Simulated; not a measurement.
Q: The mean radii <r> (bohr) of the occupied orbitals of an atom or ion are listed with their occupations. Calculated with a radial shooting solver on a logarithmic mesh with Libxc functionals: scalar-relativistic Kohn-Sham, PBE, spin-polarised, spherical densities, point nucleus.

| orbital | occ. | <r> |
|---|---|---|
| 1s down | 1 | 0.01277 |
| 1s up | 1 | 0.01277 |
| 2s up | 1 | 0.05363 |
| 2s down | 1 | 0.05363 |
| 2p up | 3 | 0.05065 |
| 2p down | 3 | 0.05065 |
| 3s up | 1 | 0.1385 |
| 3s down | 1 | 0.1385 |
| 3p up | 3 | 0.1439 |
| 3p down | 3 | 0.1439 |
| 3d up | 5 | 0.1312 |
| 3d down | 5 | 0.1312 |
| 4s up | 1 | 0.2986 |
| 4s down | 1 | 0.2986 |
| 4p up | 3 | 0.3237 |
| 4p down | 3 | 0.3237 |
| 4d up | 5 | 0.3351 |
| 4d down | 5 | 0.3351 |
| 4f up | 7 | 0.3275 |
| 4f down | 7 | 0.3274 |
| 5s up | 1 | 0.6136 |
| 5s down | 1 | 0.6119 |
| 5p up | 3 | 0.6935 |
| 5p down | 3 | 0.6911 |
| 5d up | 5 | 0.8058 |
| 5d down | 5 | 0.8030 |
| 6s up | 1 | 1.339 |
| 6s down | 1 | 1.352 |
| 6p up | 3 | 1.671 |
| 6p down | 3 | 1.706 |
| 5f up | 7 | 1.217 |
| 7s up | 1 | 3.758 |
| 7s down | 1 | 3.975 |
| 6d up | 1 | 3.061 |

Name the element and its charge. Open shells, if any, are filled with parallel spins first.

A: Z = 96, curium, charge 0: Cm in [Rn] 5f7 6d1 7s2. The 1s radius gives Z: for a bare nucleus <r> = (2 gamma + 1)/(2Z) with gamma = sqrt(1 - (Z/c)^2), 0.01264 bohr for Z = 96, and screening makes it slightly larger (0.01277 here). The occupations add up to 96, and the charge is Z minus that.

Time and hardware: the calculation behind this took 0.52 s (wall time) on one thread (processor not recorded).
